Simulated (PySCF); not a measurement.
Geometry:
```tsv
atom	x (Å)	y (Å)	z (Å)
W1	-0.602	0.047	0.033
C2	0.743	-0.225	2.002
C3	-0.173	-1.308	1.939
C4	-1.489	-0.768	2.037
C5	-1.374	0.651	2.158
C6	0.011	0.985	2.131
H7	1.827	-0.308	1.943
H8	0.087	-2.361	1.853
H9	-2.415	-1.340	2.058
H10	-2.197	1.353	2.278
H11	0.435	1.984	2.215
C12	1.525	-0.051	-0.926
C13	1.755	0.049	-2.422
H14	1.927	-1.005	-0.549
H15	2.072	0.755	-0.411
H16	2.831	-0.021	-2.654
H17	1.253	-0.756	-2.978
H18	1.398	1.004	-2.836
C19	-0.374	1.708	-1.031
O20	-0.214	2.698	-1.596
C21	-2.417	0.261	-0.755
O22	-3.477	0.380	-1.191
C23	-0.643	-1.423	-1.303
O24	-0.649	-2.310	-2.037
```

Geometry: PBE0-D3(BJ)/def2-SVP; GIAO shifts from PySCF 2.14, gas phase, scalar relativity only through the core potential, averaged over equivalent atoms.

At KT2/pcSseg-1 (def2-TZVP on W) (311 basis functions):
```
           atoms  δ (ppm)
             C21    230.7
         C19/C23    218.2
  C2/C3/C4/C5/C6     89.1
             C13     20.1
             C12      8.5
H7/H8/H9/H10/H11     4.99
     H16/H17/H18     1.44
         H14/H15     1.35
             O22    467.3
         O20/O24    423.5
```

Chemical shifts δ = σref − σ; ¹³C (183.22 ppm), ¹H (31.18 ppm) vs TMS; ¹⁷O (330.66 ppm) against H2O, all at this level.

**Question.** Estimate the result of repeating the calculation with PBE0/pcSseg-1 (def2-TZVP on W).

**Answer.** 
```tsv
atoms	δ at PBE0/pcSseg-1 (def2-TZVP on W)	change
C21	256.3	+25.6
C19/C23	242.1	+23.9
C2/C3/C4/C5/C6	96.6	+7.5
C13	17.8	-2.3
C12	3.0	-5.5
H7/H8/H9/H10/H11	5.10	+0.11
H16/H17/H18	1.34	-0.10
H14/H15	0.97	-0.38
O22	495.6	+28.3
O20/O24	446.8	+23.3
```

Referencing at the same level of theory: ¹³C (σ = 184.41 ppm), ¹H (σ = 31.27 ppm) against TMS; ¹⁷O (σ = 334.56 ppm) vs H2O.

The largest change is at O22 (oxygen bonded to C). Cost: 311 basis functions. The order of the carbon signals is the same at both levels.

W is described by an effective core potential, so it has no shielding of its own here; spin–orbit effects on the atoms bonded to it, which can be large, are absent, and the values of these neighbours are rough. The averaged C atoms aren't alike in the static structure (σ from 77 to 102 ppm); the average presumes fast exchange among these sites. Unscaled 17O shifts of doubly bonded oxygen tend to come out too high, by tens of ppm or more. Experimental scales use liquid or dissolved standards, which lie at an offset from isolated H2O (liquid H2O: subtract about 36 ppm).

Wall-clock times with 24 atoms in the input: KT2/pcSseg-1 W:def2-TZVP NMR shielding, 63 s; PBE0/pcSseg-1 W:def2-TZVP NMR shielding, 65 s. They ran on 2 threads of Intel Xeon 6975P-C. Each time covers all that its run computed. The hosts were shared with other jobs, which can slow a run.
